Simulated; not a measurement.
Two isomers of CH3ClOZn: A = `C[O][Zn][Cl]`, B = `[OH][Zn][CH2]Cl`.

Program: an electronic-structure code. Geometries: PBE0-D4/def2-TZVP. ΔE: electronic, gas phase. CCSD(T)/CBS adds triple-zeta CCSD(T) − MP2 to the extrapolated MP2 energy (def2 sets, frozen cores). Functionals use def2-TZVPP. Scalar relativity is left out up to krypton. Each species was taken in one conformer, which may not be the lowest.

A:

```xyz
7

C    -1.084    0.134    0.219
O    -0.120   -0.606   -0.481
Zn    1.624   -0.350   -0.448
Cl    3.699   -0.174   -0.514
H    -2.071   -0.277   -0.018
H    -0.955    0.077    1.307
H    -1.093    1.195   -0.065
```

B:

```xyz
7

O     0.553    2.095    1.286
Zn    0.145    0.692    0.283
C    -0.328   -0.784   -0.871
Cl   -0.277   -2.291    0.108
H     0.876    1.914    2.170
H    -1.335   -0.705   -1.277
H     0.367   -0.921   -1.699
```

(1) Which isomer does CCSD(T)/CBS put lower? Give the gap. (An estimate is asked.)

(2) Give E(B) − E(A) in kJ/mol with CCSD(T)/def2-TZVPP, HF/def2-TZVPP, CCSD/def2-TZVPP, PBE0-D4, BLYP-D4, MP2/def2-TZVPP, B2PLYP. (Estimate.)

(3) Does the order hold for the free energy at 298.15 K (harmonic terms from PBE0-D4)? (An estimate is asked.)

Largest T1 diagnostic: 0.015.

Results:

(1) The program gave: A, by 105.6 kJ/mol.

(2) Computed: CCSD(T)/def2-TZVPP 104.6, HF/def2-TZVPP 147.4, CCSD/def2-TZVPP 110.2, PBE0-D4 103.8, BLYP-D4 96.9, MP2/def2-TZVPP 97.9, B2PLYP 106.3. None reverses the order clearly.

(3) Computed: Yes: G(B) − G(A) = +98.0 kJ/mol, for one conformer each. Modes under 60 cm⁻¹, often nearly free rotors, make the harmonic entropy too high.

From BLYP to BHLYP (50 % exact exchange), in def2-TZVPP and without D4, E(B) − E(A) moves by +22.8 kJ/mol. At CCSD(T), def2-SVP lies +29.0 kJ/mol from the extrapolated value and def2-TZVPP −1.0 kJ/mol.

Wall times of runs on species here (7 atoms): BLYP-D4/def2-TZVPP single point (2 runs), 1.2 to 3.4 s each; PBE0-D4/def2-TZVPP single point (2 runs), 3.1 to 4.4 s each; PBE0-D4/def2-TZVP vibrational analysis (2 runs), 68 s to 2.5 min each; PBE0-D4/def2-TZVP relaxation (2 runs), 25 s to 4.5 min each. They ran on 2 to 4 threads of AMD EPYC 7R43 or Arm Neoverse V2. The hosts were shared, so the times are rough. The program was a development build.
